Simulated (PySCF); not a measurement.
Isomers of C5H11InN2, from PySCF, PBE0-D3(BJ)/def2-SVP geometry optimisation, gas phase, def2 core potentials past Kr. One conformer each, no zero-point energy, no frequencies.

Task: Which is lower in electronic energy at this level?
A. `[H][In]([H])([H])<-[c-]1n(C)cc[n+]1C` (In(IMe)H3): A = 2024, B = 785.5, C = 575.7 MHz, dipole 7.90 D
B. InMe2(nacnacH), `[CH3][In]1([CH3])[NH]C=CC=[NH]->1`: A = 2011, B = 937.4, C = 935.5 MHz, dipole 1.32 D

Result: B. That is InMe2(nacnacH), `[CH3][In]1([CH3])[NH]C=CC=[NH]->1`, 40.9 kcal/mol below the other.

| SMILES | mapped SMILES | E (Eh) | relative (kcal/mol) | relative (kJ/mol) | dipole (D) |
| --- | --- | --- | --- | --- | --- |
| [CH3][In]1([CH3])[NH]C=CC=[NH]->1 | – | -496.23029 | 0.0 | 0.0 | 1.32 |
| [H][In]([H])([H])<-[c-]1n(C)cc[n+]1C | – | -496.16514 | 40.9 | 171.0 | 7.90 |

Time and hardware: of two timed runs behind this (PBE0-D3(BJ)/def2-SVP geometry optimisation), the shorter took 3.1 min of wall time and the longer 3.8 min, on one thread of Arm Neoverse V1 or Arm Neoverse V2. Shared hosts.
